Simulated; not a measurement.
Species: K2+. Configuration: [Ne] 3s2 3p5.

Method: scalar-relativistic Kohn-Sham, PBEsol, spin-unpolarised, spherical densities, finite nucleus; Fermi nuclear charge, rms radius 3.4349 fm; computed with a radial shooting solver on a logarithmic mesh with Libxc functionals.

Energy parts (Ry):
part                       energy
total                 -1199.91507
kinetic                1207.01754
electron-nucleus      -2830.38744
Hartree                 487.27627
exchange-correlation    -63.82144

Orbitals (lengths in bohr, moments of r in powers of bohr; r(max) is where P^2 peaks; r(90%) holds 90 % of the orbital's charge):
| orbital | occ. | eigenvalue (Ry) | r(90%) | r(max) | <r^2> | <r^4> |
|---|---|---|---|---|---|---|
| 1s | 2 | -260.2649 | 0.145 | 0.05307 | 0.008853 | 0.0002020 |
| 2s | 2 | -27.64561 | 0.605 | 0.3184 | 0.1784 | 0.05672 |
| 2p | 6 | -22.28855 | 0.579 | 0.2626 | 0.1524 | 0.04870 |
| 3s | 2 | -4.13013 | 1.85 | 1.065 | 1.755 | 4.961 |
| 3p | 5 | -2.87706 | 2.08 | 1.130 | 2.149 | 7.949 |

The highest occupied level is 3p at -39.144 eV. Summed over all electrons, <r^2> = 15.54 bohr^2, which gives a Langevin (diamagnetic) susceptibility term of -12.3 x 10^-6 cm^3/mol. For comparison, the ionisation energy in NIST's Atomic Spectra Database is 45.803 eV (semi-empirical). In exact Kohn-Sham theory the highest level is minus the ionisation energy, but local and semilocal functionals leave it too shallow, through self-interaction and a potential that decays too fast; potentials with the right tail come closer. The density falls to 0.001 e/bohr^3 at r = 3.08 bohr. The electron density at the nucleus is 5200 e/bohr^3 (large components only).

Beside tabulated values, note that spin-unpolarised runs miss the spin-polarisation part of the exchange energy of open shells.

Run time: the calculation behind this took 0.08 s (wall time) on one thread (processor not recorded).
